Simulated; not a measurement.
Relaxation path of C2H4N (intended: SMILES [CH2]N=C) (positions of N2 and C3 exchanged). Calculation: CAM-B3LYP/def2-TZVP, unrestricted.

Start geometry (after the exchange it is bonded H2C–C–NH2, not as the intended H2C–N–CH2):
```xyz
7

C      1.1409    -0.0711    -0.2916
N     -1.1397     0.1378     0.2785
C      0.0175     0.5343    -0.1263
H      1.2341    -1.1480    -0.4253
H      2.0283     0.5309    -0.3789
H     -1.9903     0.7544     0.0435
H     -1.2908    -0.7382     0.9002
```
Charge 0, spin multiplicity 2.

Energy above the end point at the optimiser's evaluations (trial steps that it rejected included):

```json
[
 {"evaluation": "1", "kcal/mol": "8.32"},
 {"evaluation": "2", "kcal/mol": "1.37"},
 {"evaluation": "3", "kcal/mol": "0.51"},
 {"evaluation": "4", "kcal/mol": "0.57"},
 {"evaluation": "5", "kcal/mol": "0.16"},
 {"evaluation": "6", "kcal/mol": "0.14"},
 {"evaluation": "7", "kcal/mol": "0.10"},
 {"evaluation": "8", "kcal/mol": "0.03"},
 {"evaluation": "9", "kcal/mol": "0.01"},
 {"evaluation": "10", "kcal/mol": "0.00"},
 {"evaluation": "11", "kcal/mol": "0.00"},
 {"evaluation": "12", "kcal/mol": "0.02"},
 {"evaluation": "13", "kcal/mol": "0.00"},
 {"evaluation": "14", "kcal/mol": "0.00"}
]
```

Distances along the way (Å):

```csv
evaluation,C1–N2,C3–H6,C3–H7,C1–C3
1,2.36,2.03,2.09,1.29
3,2.46,2.04,2.06,1.33
6,2.45,2.04,2.05,1.32
8,2.45,2.03,2.05,1.31
11,2.45,2.03,2.04,1.31
14,2.45,2.03,2.04,1.31
```

Outcome: it keeps the bonding that the shown geometry already has (H2C=C–NH2, the 1-aminovinyl radical), which is not the intended one; minimum (C1). Another start of this set ends 12.0 kcal/mol lower at this level (the intended structure, SMILES [CH2]N=C; C2v). <S²> = 0.75.
